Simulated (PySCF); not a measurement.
## A fit for the ³³S shielding

GIAO PBE0/pcSseg-1 on GFN2-xTB geometries (PySCF 2.14, gas phase, non-relativistic):

| SMILES | IAO charge (e) of S | σ(S) (ppm) |
| --- | --- | --- |
| C/C(F)=C(\C)[SiH]1SCCS1 | -0.200 | 631.9 |
| F/C=C(/[SiH3])[SiH]1SCCS1 | -0.183 | 614.0 |
| CC(=C(F)F)[SiH]1SCCS1 | -0.192 | 629.7 |
| C/C(=C\F)[SiH]1SCCCS1 | -0.204 | 614.2 |
| C/C(=C\F)[SiH]1SC=CS1 | -0.097 | 561.4 |
| F/C=C(/CF)[SiH]1SCCS1 | -0.192 | 629.1 |
| F/C=C/[SiH]1SCCS1 | -0.196 | 623.2 |
| C/C(=C/Cl)[SiH]1SCCS1 | -0.191 | 629.2 |

Task: Fit σ(S) as a line in the IAO charge of S. How well does it hold?

Result: σ = 501.8 − 631.4 x, with x in e; correlation -0.94, rms deviation 7.3 ppm, largest 16.4 ppm at `C/C(=C\F)[SiH]1SCCCS1`. A charge says how many electrons sit at the atom, not how easily they circulate, so such a line holds only within like compounds.

Task: A further member, `C/C(=C\F)[SiH]1SCCS1`, has x = -0.196. What does the line predict, and what does the calculation give?

Result: The line gives 625.6 ppm; the calculation 627.9 ppm, a difference of 2.3 ppm, within the usual scatter of the fit.

Run times: 9 timed runs behind this (PBE0/pcSseg-1 NMR shielding; inputs of 15 to 21 atoms) took 37 s to 2.3 min of wall time each (median 75 s), on one thread of Arm Neoverse N1 or Arm Neoverse V2. The hosts were shared with other jobs.
